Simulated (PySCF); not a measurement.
Molecule: SMILES N([SiH3])([SiH3])[SiH2][SiH2][GeH3], GeH$_{13}$NSi$_{4}$.

Atom-mapped SMILES (the numbers label the heavy atoms): `[SiH3:1][N:2]([SiH3:3])[SiH2:4][SiH2:5][GeH3:6]`. Each H is labelled by its parent atom.

Geometry PBE0-D3(BJ)/def2-SVP throughout; GIAO in PySCF 2.14, gas phase, one conformer, non-relativistic; equivalent atoms averaged; basis pcSseg-1.

Question: How do the shifts δ (against TMS, NH3, GeMe4 at the same level) depend on the functional? (ppm; last column core-seconds on shared hosts with different chips, so compare them loosely)

Answer: 
```tsv
functional	kind	Si4	Si1/Si3	Si5	N2	Ge6	H(Si4)	H(Si1)/H(Si3)	H(Ge6)	H(Si5)	core-s
HF	Hartree–Fock	-33.4	-45.1	-100.1	-36.5	-288.5	4.59	4.21	3.48	3.13	29
LDA	LDA	-26.7	-40.2	-121.6	-14.6	-381.3	5.64	5.12	4.06	3.81	44
PBE	GGA	-30.1	-43.1	-115.2	-17.9	-353.7	5.38	4.87	3.82	3.61	54
BLYP	GGA	-32.4	-48.3	-108.3	-14.0	-352.4	5.19	4.72	3.74	3.50	57
BP86	GGA	-29.6	-43.0	-112.4	-18.6	-355.8	5.36	4.85	3.86	3.61	54
OPBE	GGA	-29.0	-39.6	-111.0	-23.3	-326.8	5.30	4.78	3.77	3.56	55
KT2	GGA	-27.3	-40.3	-113.9	-20.7	-348.4	5.38	4.85	3.78	3.57	74
KT3	GGA	-29.8	-43.2	-106.5	-20.6	-325.2	5.11	4.61	3.59	3.40	76
B97-D	GGA	-30.8	-44.9	-103.8	-20.1	-341.0	5.13	4.66	3.78	3.47	77
B3LYP	global hybrid	-31.8	-46.5	-106.8	-20.2	-338.1	5.04	4.60	3.69	3.41	56
PBE0	global hybrid	-30.0	-41.8	-112.5	-25.2	-335.6	5.17	4.69	3.75	3.48	56
mPW1PW91	global hybrid	-29.8	-41.8	-110.1	-25.5	-332.4	5.12	4.64	3.74	3.45	56
WP04	global hybrid	-30.7	-47.6	-86.5	-24.2	-291.1	4.35	3.94	3.25	2.96	37
B97-2	global hybrid	-30.4	-42.6	-107.2	-25.5	-328.8	5.06	4.58	3.71	3.41	36
BHandHLYP	global hybrid	-32.0	-45.3	-104.2	-26.8	-317.9	4.83	4.41	3.59	3.28	37
CAM-B3LYP	range-separated hybrid	-32.4	-45.4	-109.4	-23.2	-339.9	4.97	4.56	3.67	3.36	56
wB97X-D	range-separated hybrid	-31.0	-41.9	-112.3	-26.8	-337.4	5.04	4.60	3.70	3.42	54
LC-wPBE	range-separated hybrid	-31.8	-40.5	-113.8	-31.9	-336.8	4.94	4.51	3.65	3.34	63
```

Question: Which nucleus moves most, in ppm?

Answer: Ge6 (germanium bonded to Si, 3 H): from -381.3 ppm with LDA to -288.5 ppm with HF. The smallest spread is 0.81 ppm, at H(Ge6).

Relativistic effects, spin–orbit coupling among them, are left out; they matter for Ge and for the light atoms bonded to it.
